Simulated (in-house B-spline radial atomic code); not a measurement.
# Binding energies in Fm2+

NIST's tabulated ground configuration is [Rn] 5f12; each binding energy is the energy of the ion with one electron taken from that subshell, relaxed, less that of the parent. Level of theory: Dirac-Hartree-Fock, average of configuration, Fermi nucleus of rms radius 5.88517 fm; calculated with a B-spline radial code for spherical atoms. Energies include first-order Breit, QED and recoil terms.

```json
{"subshell": "1s", "X-ray name": "K", "binding energy (eV)": "141939", "-ε (eV)": "143045.7", "relaxation (eV)": "115.3"}
{"subshell": "2p1/2", "X-ray name": "L2", "binding energy (eV)": "26660.8", "-ε (eV)": "26883.8", "relaxation (eV)": "76.5"}
{"subshell": "2p3/2", "X-ray name": "L3", "binding energy (eV)": "20886", "-ε (eV)": "21031.8", "relaxation (eV)": "68.5"}
{"subshell": "3p1/2", "X-ray name": "M2", "binding energy (eV)": "6804.7", "-ε (eV)": "6878.9", "relaxation (eV)": "43.2"}
{"subshell": "3p3/2", "X-ray name": "M3", "binding energy (eV)": "5434.6", "-ε (eV)": "5489.1", "relaxation (eV)": "38.7"}
{"subshell": "3d5/2", "X-ray name": "M5", "binding energy (eV)": "4513.8", "-ε (eV)": "4563.1", "relaxation (eV)": "41.4"}
{"subshell": "4s", "X-ray name": "N1", "binding energy (eV)": "1978.1", "-ε (eV)": "2007.4", "relaxation (eV)": "21.2"}
{"subshell": "4p1/2", "X-ray name": "N2", "binding energy (eV)": "1778.7", "-ε (eV)": "1807.8", "relaxation (eV)": "21.4"}
{"subshell": "4p3/2", "X-ray name": "N3", "binding energy (eV)": "1403.7", "-ε (eV)": "1426.2", "relaxation (eV)": "19.1"}
{"subshell": "4d3/2", "X-ray name": "N4", "binding energy (eV)": "1091", "-ε (eV)": "1112.5", "relaxation (eV)": "19.5"}
{"subshell": "4d5/2", "X-ray name": "N5", "binding energy (eV)": "1024.4", "-ε (eV)": "1044.4", "relaxation (eV)": "18.9"}
{"subshell": "5s", "X-ray name": "O1", "binding energy (eV)": "476.6", "-ε (eV)": "488.4", "relaxation (eV)": "9.7"}
{"subshell": "5p1/2", "X-ray name": "O2", "binding energy (eV)": "392.9", "-ε (eV)": "404.1", "relaxation (eV)": "9.4"}
{"subshell": "5p3/2", "X-ray name": "O3", "binding energy (eV)": "297.8", "-ε (eV)": "306.3", "relaxation (eV)": "7.8"}
{"subshell": "5d3/2", "X-ray name": "O4", "binding energy (eV)": "173.7", "-ε (eV)": "180.9", "relaxation (eV)": "6.9"}
{"subshell": "5d5/2", "X-ray name": "O5", "binding energy (eV)": "159.4", "-ε (eV)": "165.9", "relaxation (eV)": "6.4"}
{"subshell": "6s", "X-ray name": "P1", "binding energy (eV)": "83.46", "-ε (eV)": "85.86", "relaxation (eV)": "1.99"}
{"subshell": "6p1/2", "X-ray name": "P2", "binding energy (eV)": "56.53", "-ε (eV)": "58.48", "relaxation (eV)": "1.66"}
{"subshell": "6p3/2", "X-ray name": "P3", "binding energy (eV)": "41.01", "-ε (eV)": "42.07", "relaxation (eV)": "0.98"}
{"subshell": "5f", "X-ray name": "-", "binding energy (eV)": "23.38", "-ε (eV)": "26.79", "relaxation (eV)": "3.55"}
```

Relaxation = -ε minus the binding energy without Breit, QED and recoil terms.

Emission lines follow as differences of binding energies, with λ = 12398.42 eV·Å / E:

| line | holes | energy (eV) | wavelength (Å) |
| --- | --- | --- | --- |
| K-L3 | 1s → 2p3/2 | 121052.9 | 0.10242 |
| K-L2 | 1s → 2p1/2 | 115278.1 | 0.10755 |
| K-M3 | 1s → 3p3/2 | 136504.3 | 0.090828 |
| L3-M5 | 2p3/2 → 3d5/2 | 16372.2 | 0.75728 |
| L2-N4 | 2p1/2 → 4d3/2 | 25569.8 | 0.48489 |

Problem. What screening constant σ does Moseley's law, E = (3/4)·13.6057 eV·(Z - σ)², need for K-L3?

Solution. σ = -8.92.

Moseley's non-relativistic formula needs a falling, then negative, screening constant for heavy elements, because relativity binds the 1s electron more strongly than the formula allows.

Problem. What does it cost to remove both a 2p3/2 and a 5s electron?

Solution. 21392 eV, which is 29.09 eV more than the two single binding energies together.

Run times: 38 timed runs behind this took 1.7 to 2.3 s of wall time each (median 1.9 s), on one thread (processor not recorded).
